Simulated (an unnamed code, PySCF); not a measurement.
Pair of molecules: HF (SMILES F) (first 2 atoms) with H4OSi (SMILES O[SiH3]); geometry from B3LYP-D3(BJ)/def2-TZVP, rigid monomers moved along the line of their centres of mass till H2···O3 is 1.53 Å.
(charge 0, multiplicity 1):
| atom | x (Å) | y (Å) | z (Å) |
|---|---|---|---|
| F | 1.0115 | -1.0279 | 0.1895 |
| H | 0.8410 | -0.8343 | 1.0964 |
| O | 0.5745 | -0.5342 | 2.5716 |
| Si | -0.6287 | 0.4889 | 3.1191 |
| H | 1.1273 | -0.9913 | 3.2112 |
| H | -1.5995 | -0.2592 | 3.9484 |
| H | -1.2651 | 1.0131 | 1.8994 |
| H | -0.0425 | 1.5811 | 3.9275 |

Interaction energies are E(AB) − E(A) − E(B) at the monomers' geometry in the complex; basis-set methods are counterpoise corrected.

Frozen-core correlation. CBS: X⁻³ extrapolation of the correlation energy, Hartree–Fock from the larger set.

The values were computed with the unnamed code (Gaussian orbitals); PySCF for the dispersion terms. Values without a source in brackets are computed.

PBE/def2-TZVPPD gives -30.6 kJ/mol for the interaction energy.

Question: Predict the shift from PBE, with its sign, for: PBE-D3(BJ)/def2-TZVPPD, r2SCAN/def2-TZVPPD, B3LYP/def2-TZVPPD, wB97M-V/def2-TZVPPD, MP2/CBS(aug-cc-pV(D+d)Z, aug-cc-pV(T+d)Z), MP2/CBS(aug-cc-pV(D+d)Z, aug-cc-pV(T+d)Z) + ΔCCSD(T)/aug-cc-pV(D+d)Z.

Answer: PBE-D3(BJ)/def2-TZVPPD -2.8; r2SCAN/def2-TZVPPD -2.8; B3LYP/def2-TZVPPD 1.0; wB97M-V/def2-TZVPPD -0.4; MP2/CBS(aug-cc-pV(D+d)Z, aug-cc-pV(T+d)Z) 0.6; MP2/CBS(aug-cc-pV(D+d)Z, aug-cc-pV(T+d)Z) + ΔCCSD(T)/aug-cc-pV(D+d)Z 1.2 kJ/mol. 3 of 6 lie above PBE; the widest gaps, equal at this precision, are to PBE-D3(BJ)/def2-TZVPPD and r2SCAN/def2-TZVPPD.

The unnamed code is a first-principles code.
